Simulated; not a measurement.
Question: Species: Pa+. Configuration: [Rn] 5f2 7s2. Calculated with a radial shooting solver on a logarithmic mesh with Libxc functionals: scalar-relativistic Kohn-Sham, LDA (Slater exchange, VWN5 correlation), spin-polarised, spherical densities, point nucleus; open shells are filled with parallel spins first (spin-orbit coupling, left out, can overturn this in heavy ions); hard spherical wall at 10 bohr. Some entries of the table are withheld. Estimate them.

orbital,occ.,eigenvalue (eV),r(max) (bohr),<r> (bohr)
1s down,1,-112977.6,0.008280,0.01387
1s up,1,-112977.6,0.008280,0.01387
2s up,1,-21042.46,0.04911,0.05825
2s down,1,-21042.45,0.04911,0.05825
2p up,3,-17543.90,0.04185,0.05414
2p down,3,-17543.89,0.04185,0.05414
3s up,1,-5297.219,0.1389,0.1503
3s down,1,-5297.070,0.1389,0.1503
3p up,3,-4323.918,0.1415,0.1543
3p down,3,-4323.765,0.1415,0.1543
3d up,5,-3466.698,0.1155,0.1403
3d down,5,-3466.576,0.1155,0.1403
4s up,1,-1344.110,0.3096,0.3260
4s down,1,-1343.996,0.3096,0.3260
4p up,3,-1026.141,0.3306,0.3509
4p down,3,-1026.037,0.3306,0.3509
4d up,5,-702.0202,0.3338,0.3645
4d down,5,-701.9069,0.3338,0.3644
4f up,7,-356.4471,0.2904,0.3623
4f down,7,-356.2863,0.2904,0.3623
5s up,1,-302.2049,0.6456,0.6817
5s down,1,-301.6636,0.6454,0.6812
5p up,3,-204.4279,0.7179,0.7683
5p down,3,-203.7181,0.7174,0.7675
5d up,5,-100.8055,0.8160,0.9078
5d down,5,-99.9019,0.8150,0.9065
6s up,1,-53.6743,1.380,1.503
6s down,1,-52.6413,1.381,1.507
6p up,3,-30.0894,1.646,1.845
6p down,3,-29.2486,1.651,1.856
5f up,2,-10.0989,1.113,1.541
7s up,1,-10.0358,3.327,3.700
7s down,1,-9.8269,3.363,3.741
5f down,0,-9.1469,1.112,1.568
6d up,0,-8.9915,2.366,2.899
6d down,0,-8.5871,2.401,2.960
7p up,0,(1),(2),4.681
7p down,0,(3),(4),4.722
6f up,0,-0.1152,5.801,5.771
6f down,0,-0.0685,5.848,5.794

Answer: 
(1) 7p up eigenvalue (eV): -5.7747
(2) 7p up r(max) (bohr): 4.322
(3) 7p down eigenvalue (eV): -5.6684
(4) 7p down r(max) (bohr): 4.372

The run behind this needed 0.36 s on one thread (processor not recorded).
